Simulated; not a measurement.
A set of 12 reactions (ligand exchange), with CCSD(T)/CBS values in kJ/mol:

| reaction | ΔE |
| --- | --- |
| `N[SiH2]S[SiH](N)Cl` + `[SiH3][SeH]` → `N[SiH2][Se][SiH3]` + `N[SiH](S)Cl` | -1.1 |
| `C[O][Ga]([SH])[SH]` + CH₃OH → `C[O][Ga]([SH])[O]C` + H₂S | 38.4 |
| `F[SiH2]C1C=NC1` + `CO[SiH2]N` → `CO[SiH2]N[SiH2]F` + `C1=NCC1` | -73.8 |
| `[CH3][Ga]([NH2])[NH2]` + H₂S → `[CH3][Ga]([NH2])[SH]` + NH₃ | -57.1 |
| `C#CBF` + `OCF` → `FBOCF` + `C#C` | -91.0 |
| `[SH][SnH2][SeH]` + HCl → `[SH][SnH2][Cl]` + H₂Se | -10.8 |
| `[F][In]([F])[Br]` + NH₃ → `[NH2][In]([F])[Br]` + H–F | 26.3 |
| `C/C=[CH]/[AlH2]` + `N[SiH2][GeH3]` → `[AlH2][NH][SiH2][GeH3]` + `C=CC` | -99.6 |
| `N[SiH](N)O` + CH₃SH → `CS[SiH](N)O` + NH₃ | 4.1 |
| `[SiH3]C[SiH](Cl)Cl` + HI → `Cl[SiH](Cl)I` + `C[SiH3]` | -64.7 |
| `CC[SiH2][TeH]` + NH₃ → `N[SiH2][TeH]` + `CC` | -51.9 |
| `C[O][Al]([F])[O][SiH3]` + `BOCO` → `BOCO[SiH3]` + `C[O][Al]([OH])[F]` | 24.4 |

Computed with an electronic-structure code on PBE0-D4/def2-TZVP structures; ΔE is electronic, products minus reactants. CCSD(T)/CBS is the MP2 limit (def2-TZVPP, def2-QZVPP) plus CCSD(T) − MP2 in def2-TZVPP, frozen cores. This one scheme is used for every species. DFT in def2-TZVPP. B3LYP here is the variant with VWN-RPA as its local correlation; programs differ in this. Elements past krypton have def2 core potentials. For Br, Ga, Ge, I, In, Se, Sn, Te outer-core shells are correlated without core-valence functions, which leaves a few kJ/mol of doubt a bond. Scalar relativity is left out up to krypton. Each species was taken in one conformer, which may not be the lowest.

(1) Give the mean, mean absolute and largest difference (level minus CCSD(T)/CBS, kJ/mol) for: PBE-D4, B3LYP-D4, B2PLYP, r2SCAN, PBE0, B3LYP, HF/def2-TZVPP, MP2/def2-TZVPP, SCS-MP2/def2-TZVPP, HF/def2-QZVPP, SCS-MP2/def2-QZVPP, HF/CBS(def2), MP2/CBS(def2), CCSD/CBS(def2). (Best estimate.)

The largest T1 diagnostic in the set is 0.015, for `C#CBF` (customary mark 0.02).

CCSD(T)/CBS is a level of theory with its own doubt, and the functionals carry their triple-zeta basis error, so these figures describe this set and don't rank the functionals.

## Answers

(1) The program gave:
```json
{"level": "PBE-D4", "mean": "2.0", "mean absolute": "5.6", "largest": "11.2"}
{"level": "B3LYP-D4", "mean": "0.5", "mean absolute": "2.9", "largest": "9.9"}
{"level": "B2PLYP", "mean": "-0.4", "mean absolute": "3.3", "largest": "-9.0"}
{"level": "r2SCAN", "mean": "0.3", "mean absolute": "3.9", "largest": "12.5"}
{"level": "PBE0", "mean": "1.2", "mean absolute": "4.6", "largest": "8.3"}
{"level": "B3LYP", "mean": "0.1", "mean absolute": "5.1", "largest": "13.7"}
{"level": "HF/def2-TZVPP", "mean": "-1.4", "mean absolute": "9.0", "largest": "-19.5"}
{"level": "MP2/def2-TZVPP", "mean": "-0.7", "mean absolute": "1.5", "largest": "-6.1"}
{"level": "SCS-MP2/def2-TZVPP", "mean": "-0.6", "mean absolute": "2.5", "largest": "-6.6"}
{"level": "HF/def2-QZVPP", "mean": "-1.4", "mean absolute": "9.7", "largest": "21.8"}
{"level": "SCS-MP2/def2-QZVPP", "mean": "-0.8", "mean absolute": "2.1", "largest": "-4.6"}
{"level": "HF/CBS(def2)", "mean": "-1.4", "mean absolute": "9.8", "largest": "22.2"}
{"level": "MP2/CBS(def2)", "mean": "-1.1", "mean absolute": "2.4", "largest": "-8.8"}
{"level": "CCSD/CBS(def2)", "mean": "-0.1", "mean absolute": "1.4", "largest": "3.4"}
```

Wall-clock times of runs on species here (2 to 14 atoms): PBE-D4/def2-TZVPP single point (44 runs), 0.2 to 5.5 s each on 2 to 4 threads, plus one NVIDIA H100 GPU for 4 of the runs; PBE0-D4/def2-TZVPP single point (44 runs), 0.15 to 7 s each on 2 to 4 threads, plus one NVIDIA H100 GPU for 4 of the runs; CCSD(T)/def2-QZVPP single point (12 runs), 0.75 s to 4.8 min each on 2 to 4 threads, plus one NVIDIA H100 GPU for 2 of the runs; CCSD(T)/def2-TZVPP single point (44 runs), 0.25 s to 6 min each on 2 to 4 threads, plus one NVIDIA H100 GPU for 8 of the runs; PBE0-D4/def2-TZVP relaxation (44 runs), 0.6 s to 2.7 min each on 2 to 4 threads, plus one NVIDIA H100 GPU for 7 of the runs; PBE0-D4/def2-TZVP vibrational analysis (34 runs), 1.2 s to 4 min each on 2 to 4 threads, plus one NVIDIA H100 GPU for one of the runs. They ran on various AMD EPYC, Arm Neoverse and Intel Xeon processors (where recorded). Some hosts and some GPUs were shared, and the program was a development build.
